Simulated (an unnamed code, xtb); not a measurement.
Species: CN₂, charge 0, multiplicity 3. SMILES: [N][C][N]
Geometry from a B3LYP-D3(BJ)/def2-TZVP (unnamed code) optimisation:
```
C
N 1 1.2242
N 1 1.2242 2 180.00
```
Charge 0, spin multiplicity 3.

Harmonic wavenumbers from GFN2-xTB (xtb, at its own minimum), cm⁻¹: 278, 278, 1381, 1927.

Question: Give the harmonic wavenumbers at B3LYP-D3(BJ)/def2-TZVP (unnamed code, finite differences of forces, unscaled).

Answer: 451, 451, 1276, 1561 cm⁻¹. Zero-point energy 5.3 kcal/mol.

Question: From these and the geometry, give the ideal-gas thermochemistry at 298.15 K and 1 atm (rigid rotor, harmonic oscillator).

Answer: Point group D∞h, rotational symmetry number 2. Rotational constants 12.04, 12.04 GHz. S(trans) 36.99, S(rot) 13.02, S(vib) 1.62, S(elec, spin only) 2.18, S 53.8 cal/(mol K). H(298) - H(0) 2.41 kcal/mol; G - E(el) -8.3 kcal/mol.
